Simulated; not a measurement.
Hf₂C₂⁻. Total charge -1; doublet. Geometry B3LYP-D4/def2-TZVP, that of the neutral singlet; atoms count from 1.

```xyz
4

Hf    1.440    0.367   -0.275
Hf   -1.378    0.615    0.079
C    -0.171   -0.679   -0.888
C     0.109   -0.303    1.084
```

In the def2 sets Hf takes a core potential; there is no spin–orbit coupling. The charge -1 doublet is spin-contaminated (final ⟨S²⟩ up to 0.88, 0.75 for a pure state). The highest occupied level of the charge -1 doublet lies above zero (up to 0.10 eV). By energy differences its removal costs 1.06 eV (vertical, to the charge 0 singlet, at PBE0-D4/def2-TZVPD); a positive level beside a positive removal energy at the same level points to self-interaction error. The structure comes from a short search, and lower isomers may exist.

Estimate the Mulliken populations from the PBE0/def2-TZVPD orbitals of the program.


```json
{"atom": "Hf1", "charge (e)": "-0.12", "spin (α − β)": "0.43", "d electrons": "2.18"}
{"atom": "Hf2", "charge (e)": "-0.12", "spin (α − β)": "0.43", "d electrons": "2.18"}
{"atom": "C3", "charge (e)": "-0.38", "spin (α − β)": "0.07", "d electrons": "–"}
{"atom": "C4", "charge (e)": "-0.38", "spin (α − β)": "0.07", "d electrons": "–"}
```
Mulliken values and Mayer orders depend strongly on the basis. With diffuse functions, as here, like atoms can get unlike values, and bond orders can come out too low or too high.

Where does the spin sit?

Summed by element: Hf 0.87, C 0.13, of 1 unpaired in all. Largest on single atoms: Hf2 0.43, Hf1 0.43, C4 0.07.

And the Mayer bond orders between bonded heavy atoms (over 0.3)?

Hf1–Hf2 2.25 (2.85 Å); Hf1–C3 1.38 (2.02 Å); Hf1–C4 1.38 (2.02 Å); Hf2–C3 1.38 (2.02 Å); Hf2–C4 1.38 (2.02 Å). Values over 0.3 also appear between atoms too far apart for a bond (C3–C4 0.34 at 2.03 Å); they arise where an orbital or an unpaired electron spreads over both atoms.
